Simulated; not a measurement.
Task: No2+, 100 electrons, occupied as [Rn] 5f13.75 6f0.25 (fractional occupations, a model configuration). Calculated with a radial shooting solver on a logarithmic mesh with Libxc functionals: Dirac Kohn-Sham, OLYP, spin-unpolarised, spherical densities, finite nucleus; open shells fill j = l - 1/2 first; Fermi nuclear charge, rms radius 5.9 fm (estimated from 0.836 A^(1/3) + 0.57 fm). Some entries of the table are withheld. Estimate them.

orbital,occ.,eigenvalue (Ry),<r^2> (bohr^2)
1s1/2,2,-10985.93,0.0001930
2s1/2,2,-2138.948,0.002789
2p1/2,2,-2073.860,0.001866
2p3/2,4,-1597.286,0.003019
3s1/2,2,-557.9100,0.01816
3p1/2,2,-527.2561,0.01609
3p3/2,4,-414.4935,0.02209
3d3/2,4,-366.3615,0.01634
3d5/2,6,-345.0199,0.01791
4s1/2,2,-151.0115,(1)
4p1/2,2,-136.5829,0.08104
4p3/2,4,-105.6733,0.1063
4d3/2,4,-82.95481,0.1029
4d5/2,6,-77.52705,0.1105
4f5/2,6,-47.55802,0.09880
4f7/2,8,-46.03048,0.1023
5s1/2,2,-35.84373,0.3336
5p1/2,2,-29.78376,0.3534
5p3/2,4,-21.62769,0.4650
5d3/2,4,-12.77294,0.5568
5d5/2,6,-11.57532,0.6025
6s1/2,2,-5.95904,1.622
6p1/2,2,(2),2.007
6p3/2,4,(3),2.942
5f5/2,6,-1.82469,1.264
5f7/2,7.75,-1.64878,1.371
6f5/2,0.25,-0.37208,(4)
6f7/2,0,-0.37048,(5)

Result: 
(1) 4s1/2 <r^2> (bohr^2): 0.08248
(2) 6p1/2 eigenvalue (Ry): -4.13416
(3) 6p3/2 eigenvalue (Ry): -2.88256
(4) 6f5/2 <r^2> (bohr^2): 47.84
(5) 6f7/2 <r^2> (bohr^2): 48.57

Run time: the calculation behind this took 0.23 s on one thread (processor not recorded).
